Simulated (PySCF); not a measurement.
Species: B(NH2Me)Cl3, CH5BCl3N.
SMILES: `CN->B(Cl)(Cl)Cl`

The closed-shell ground state was solved at several levels (PySCF, density fitting, gas phase, non-relativistic). Geometry: PBE0-D3(BJ)/def2-SVP; no solvent, vibrations or thermal averaging.

```
            level  basis functions  total energy (Eh)  HOMO (eV)  LUMO (eV)  gap (eV)  dipole (D)
wB97X-D/def2-SVPD              181         -1500.9469      -9.96       1.21     11.17        6.43
    PBE0/pcSseg-1              148         -1500.8037      -8.06       0.08      8.14        6.78
```

(1) Estimate the row for wB97X-D/pcSseg-1, a basis of 148 functions; the other rows only guide the guess.

(2) Over all these levels, which gives the widest orbital gap and which the narrowest?

(3) How far do the dipole and the HOMO energy spread over the levels?

Results:

(1) Total energy -1501.3619 Eh, HOMO -9.98 eV, LUMO 1.90 eV, gap 11.88 eV, dipole 6.91 D.

(2) wB97X-D/pcSseg-1 (range-separated hybrid) has the widest, 11.88 eV, and PBE0/pcSseg-1 (global hybrid, 25 % exact exchange) the narrowest, 8.14 eV. The two share the basis. From the narrowest to the widest the HOMO moves by -1.92 eV and the LUMO by +1.82 eV.

(3) The dipole runs from 6.43 to 6.91 D (mean 6.70 D) and the HOMO from -9.98 to -8.06 eV.

The pairwise dispersion term of wB97X-D wasn't added to the energies; at a given geometry it leaves orbitals and properties as they are.

Wall-clock times with 11 atoms in the input: wB97X-D/pcSseg-1 NMR shielding, 32 s; PBE0/pcSseg-1 NMR shielding, 46 s; TDDFT wB97X-D/def2-SVPD, 73 s. They ran on one thread of AMD EPYC. The times give a sense of scale, and aren't a controlled comparison. The hosts were shared with other jobs, which can slow a run.
